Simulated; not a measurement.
Ideal-gas functions of `[SiH3]NC=S` at 298.15 K and 1 bar, from a frequency run at PBE0-D4/def2-TZVP.

Molar mass 91.21 g/mol, point group Cs (symmetry number 1), electronic degeneracy 1, moments of inertia 14.517, 311.566, 320.204 u Å². Harmonic wavenumbers (cm⁻¹, unscaled): 44, 122, 210, 376, 660, 667, 745, 834, 927, 937, 968, 968, 1028, 1292, 1320, 1511, 2241, 2242, 2265, 3102, 3548.

Use S(trans) = R[1.5 ln M + 2.5 ln T − 1.1517]; rotational temperatures θ = 24.2544 K / I; S(rot) = R[ln(√π/σ · √(T³/θAθBθC)) + 1.5]; for each mode x = 1.438777 ν̃/T, S = R[x/(eˣ − 1) − ln(1 − e⁻ˣ)] and H = RT x/(eˣ − 1); 1 cm⁻¹ = 0.0119627 kJ/mol; R = 8.31446 J/(mol·K).

Problem. By hand: the entropy, in J/(mol·K).

Solution. Translation 165.1. Rotation: θ = 1.6708, 0.0778, 0.0757 K, giving 107.5. Vibration, mode by mode: 21.21, 12.84, 8.55, 4.42, 1.49, 1.45, 1.08, 0.76, 0.52, 0.50, 0.45, 0.45, 0.35, 0.12, 0.11, 0.05, 0.00, 0.00, 0.00, 0.00, 0.00, in all 54.3. Electronic 0.0. Sum 326.9 J/(mol·K).

Problem. By hand: H − E and G − E in kJ/mol, counted from the electronic energy.

Solution. Zero-point energy ½ × 26007 × 0.0119627 = 155.6; thermal vibration 8.1; translation, rotation and pV give 4 RT = 9.9. H − E = 173.6 kJ/mol, and G − E = 173.6 − 298.15 × 326.9/1000 = 76.1 kJ/mol.

Vibration gives 17 % of the entropy, 34.1 J/(mol·K) of it from the modes under 150 cm⁻¹: soft modes count most, and the harmonic formula is weakest for them. The sum counts one conformer and one mirror image; others add a mixing term.

Wall times of runs on this molecule (9 atoms): PBE0-D4/def2-TZVP relaxation, 2.1 min; PBE0-D4/def2-TZVP vibrational analysis, 2.5 min. They ran on 2 threads of Arm Neoverse V2. The hosts were shared, and the program was a development build.
